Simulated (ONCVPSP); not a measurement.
samarium ONCV: all-electron and pseudo phase curves

Sm (Z = 62), optimised norm-conserving Vanderbilt (ONCV), made with ONCVPSP 4.0.1 (LDA (Perdew-Wang 92), scalar-relativistic). Core [Kr] 4d10, reference 4f6 5s2 5p6 6s1 6p1. Waves: 5s+6s: rc 2.00 bohr, ncon 5, nbas 9, qcut 4.6 1/bohr, 2 projectors; 5p+6p: rc 2.70 bohr, ncon 4, nbas 7, qcut 5.1 1/bohr, 2 projectors; d scattering state at 0.03 Ha: rc 2.50 bohr, ncon 4, nbas 7, qcut 4.4 1/bohr, 2 projectors, debl 2.9 Ha; 4f: rc 1.65 bohr, ncon 4, nbas 9, qcut 12.5 1/bohr, 2 projectors, debl 2.5 Ha. Local part: polynomial inside 1.55 bohr (lpopt 5, dvloc0 1 Ha). Core correction: polynomial model core, fcfact 0.25.

In the d channel the program set the typed energies aside and used 0.050, 2.950 Ha.

The phase is arctan(r·R′/R) of the radial function R(r), unwrapped; energies in Ha, scanned from -3 to 5 Ha. A pole is an energy at which the radial function vanishes at the test radius. The pseudo phase is shifted by a multiple of π to meet the all-electron one at the reference energy, and phase errors are pseudo minus all-electron; the curves can meet again beyond the range given. Levels narrower than the energy grid can be missing from the lists of poles.

| channel | radius (bohr) | reference energy (Ha) | poles, all-electron | poles, pseudo | unbroken range about the reference energy with phases within 0.05 rad | phase error 1 Ha above the reference energy (rad) |
| --- | --- | --- | --- | --- | --- | --- |
| s | 2.03 | -0.16 | -1.13 | -1.13, 4.08 | below 3.9 | -0.001 |
| p | 2.74 | -0.07 | -0.75, 2.50 | -0.75, 2.42 | below 3.3 | -0.003 |
| d | 2.53 | 0.05 | 0.66, 4.65 | 0.66, 4.63 | the whole range | -0.000 |
| f | 1.68 | -0.15 | 0.16 | 0.16 | the whole range | +0.001 |

Note: no bound ghost flagged; GHOST(+) flagged for s at 114.7 eV.

Phases in the f channel:

```json
{"E (Ha)": "-2.98", "all-electron": "1.271", "pseudo": "1.271"}
{"E (Ha)": "-2.54", "all-electron": "1.240", "pseudo": "1.241"}
{"E (Ha)": "-2.10", "all-electron": "1.197", "pseudo": "1.198"}
{"E (Ha)": "-1.66", "all-electron": "1.132", "pseudo": "1.133"}
{"E (Ha)": "-1.22", "all-electron": "1.014", "pseudo": "1.015"}
{"E (Ha)": "-0.78", "all-electron": "0.706", "pseudo": "0.707"}
{"E (Ha)": "-0.34", "all-electron": "-0.612", "pseudo": "-0.611"}
{"E (Ha)": "0.10", "all-electron": "-1.522", "pseudo": "-1.522"}
{"E (Ha)": "0.54", "all-electron": "-1.788", "pseudo": "-1.788"}
{"E (Ha)": "0.98", "all-electron": "-1.986", "pseudo": "-1.985"}
{"E (Ha)": "1.42", "all-electron": "-2.251", "pseudo": "-2.250"}
{"E (Ha)": "1.86", "all-electron": "-2.741", "pseudo": "-2.741"}
{"E (Ha)": "2.30", "all-electron": "-3.491", "pseudo": "-3.491"}
{"E (Ha)": "2.74", "all-electron": "-4.023", "pseudo": "-4.023"}
{"E (Ha)": "3.18", "all-electron": "-4.286", "pseudo": "-4.284"}
{"E (Ha)": "3.62", "all-electron": "-4.428", "pseudo": "-4.426"}
{"E (Ha)": "4.06", "all-electron": "-4.517", "pseudo": "-4.513"}
{"E (Ha)": "4.50", "all-electron": "-4.579", "pseudo": "-4.574"}
{"E (Ha)": "4.94", "all-electron": "-4.626", "pseudo": "-4.620"}
```

Time and hardware: the ONCVPSP run behind this needed 9.2 s of wall time on one thread (processor not recorded).
